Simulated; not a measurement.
Input (PBE/def2-TZVPD):

Input:
```yaml
crystal:
  periodic: [false, false, false]
  atoms:
    - {symbol: Cr, position_ang: [-0.37149477, -0.18847541, -0.30198861]}
    - {symbol: O, position_ang: [0.98086396, 0.39835005, 0.78342565]}
    - {symbol: H, position_ang: [1.06896287, 1.33660947, 0.98032153]}
basis:
  gaussian:
    orbitals: def2-TZVPD
hamiltonian:
  xc: {name: PBE}
total_charge: 1
magnetization: {spin_polarized: true, initial_magnetization: 4}
```

Output:

```
Functional definition: PBE
integrals: 0.02 GiB planned
677 factors; their error is unknown
mean field: 0.27 GiB planned
mean field evaluation 1: about -30446.5870 eV, gradient 8.6e1 eV
mean field evaluation 2: about -30233.3914 eV, gradient 1.6e2 eV
mean field evaluation 4: about -30467.0599 eV, gradient 2.3e1 eV
mean field evaluation 8: about -30469.5480 eV, gradient 4.2e-1 eV
mean field evaluation 16: about -30469.5382 eV, gradient 3.9e-3 eV
mean field evaluation 32: about -30469.5436 eV, gradient 6.1e-3 eV
mean field evaluation 64: about -30469.5244 eV, gradient 1.3e-1 eV
mean field evaluation 96: about -30469.5231 eV, gradient 1.5e0 eV
mean field evaluation 128: about -30469.5497 eV, gradient 4.0e-1 eV
mean field -30469.54357287 eV, -1119.7350733046 hartree, gradient 4.4e-6 eV, S^2 6.079422; 12 other end points of the search recorded, 0 dependent functions left out
reference -30469.54362356 eV, -1119.7350751675 hartree; 18, 14 occupied and 79, 83 virtual orbitals, 677 factors
Total energy: -30469.54362356 eV, -1119.7350751675 hartree
```

This state (charge 1, quintet) is run at the relaxed geometry of the species with charge 0 and multiplicity 6.
